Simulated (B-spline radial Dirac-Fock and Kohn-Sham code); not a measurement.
**Scattering functions of Pa⁸²⁺**

System: the Pa⁸²⁺ ion, configuration [He] 2s2 2p5.

Level of theory: Dirac-Fock orbitals of the configuration average with a finite nucleus; a radial B-spline solver. f₀ is the Fourier transform of the spherical electron density, S the Waller-Hartree incoherent function, and s = sin θ/λ.

| s (Å⁻¹) | f₀ | S |
| --- | --- | --- |
| 0 | 9.000 | 0.000 |
| 0.05 | 9.000 | 0.001 |
| 0.1 | 8.998 | 0.002 |
| 0.15 | 8.996 | 0.005 |
| 0.2 | 8.993 | 0.009 |
| 0.25 | 8.989 | 0.014 |
| 0.3 | 8.983 | 0.020 |
| 0.35 | 8.978 | 0.028 |
| 0.4 | 8.971 | 0.036 |
| 0.45 | 8.963 | 0.046 |
| 0.5 | 8.954 | 0.056 |
| 0.6 | 8.934 | 0.081 |
| 0.7 | 8.911 | 0.110 |
| 0.8 | 8.883 | 0.143 |
| 0.9 | 8.853 | 0.180 |
| 1 | 8.819 | 0.222 |
| 1.1 | 8.781 | 0.267 |
| 1.2 | 8.741 | 0.317 |
| 1.4 | 8.650 | 0.427 |
| 1.6 | 8.547 | 0.551 |
| 1.8 | 8.432 | 0.688 |
| 2 | 8.306 | 0.837 |
| 2.5 | 7.949 | 1.254 |
| 3 | 7.543 | 1.718 |
| 3.5 | 7.101 | 2.210 |
| 4 | 6.637 | 2.711 |
| 5 | 5.698 | 3.686 |
| 6 | 4.809 | 4.557 |

f₀ starts at the number of electrons, 9. The sum of ⟨r²⟩ over the electrons is 0.02494 bohr².

Values without a named source are computed, but for edge energies of neutral atoms, which are taken from tables.
